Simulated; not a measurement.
Reactions of `[OH][Zr]([OH])([F])[SeH]`.

Gas-phase electronic energies from the program, PBE0-D4/def2-TZVP geometries. CCSD(T)/CBS is the MP2 limit (def2-TZVPP, def2-QZVPP) plus CCSD(T) − MP2 in def2-TZVPP, frozen cores. This one scheme is used for every species. Double bonds are as drawn, so ΔE can hold a change between cis and trans. DFT in def2-TZVPP. def2 core potentials past Kr. For I, Se, Zr outer-core shells are correlated without core-valence functions, which leaves a few kJ/mol of doubt a bond. Scalar relativity is left out up to krypton. One conformer a species, not always the lowest.

```csv
reaction,HF/CBS(def2) (eV),ωB97X-V (eV),CCSD(T)/CBS(def2) (eV)
`[OH][Zr]([OH])([F])[SeH]` + H₂O → `[OH][Zr]([OH])([OH])[F]` + H₂Se,-0.32,-0.31,-0.19
`[OH][Zr]([OH])([F])[SeH]` + H–F → `[OH][Zr]([F])([F])[SeH]` + H₂O,-0.51,-0.51,-0.44
`[OH][Zr]([OH])([F])[SeH]` + `C#C` → `C#[C][Zr]([OH])([OH])[F]` + H₂Se,0.71,0.72,0.77
`[OH][Zr]([OH])([F])[SeH]` + H–F → `[OH][Zr]([OH])([F])[F]` + H₂Se,-0.91,-0.90,-0.71
`[OH][Zr]([OH])([F])[SeH]` + HI → `[OH][Zr]([OH])([F])[I]` + H₂Se,-0.66,-0.57,-0.55
`[OH][Zr]([OH])([F])[SeH]` + HCl → `[OH][Zr]([F])([Cl])[SeH]` + H₂O,-0.33,-0.28,-0.35
`[OH][Zr]([OH])([F])[SeH]` + `C/N=C(/F)Cl` → `[OH][Zr]([F])([F])[SeH]` + `C/N=C(/O)Cl`,-0.77,-0.80,-0.78
`[OH][Zr]([OH])([F])[SeH]` + H₂S → `[OH][Zr]([OH])([F])[SH]` + H₂Se,0.11,0.07,0.11
`[OH][Zr]([OH])([F])[SeH]` + `B[SiH]([SiH3])Cl` → `[OH][Zr]([F])([Cl])[SeH]` + `B[SiH](O)[SiH3]`,-0.21,-0.11,-0.14
```

Largest T1 diagnostic: 0.017, for `C#[C][Zr]([OH])([OH])[F]`.

Wall times of runs on species here (2 to 11 atoms): PBE0-D4/def2-TZVPP single point (19 runs), 0.15 to 8 s each; PBE0-D4/def2-TZVP vibrational analysis (15 runs), 0.8 s to 3.1 min each. They ran on 2 to 4 threads of various AMD EPYC and Arm Neoverse processors (where recorded). Some hosts were shared, so the times are rough. The program was a development build.
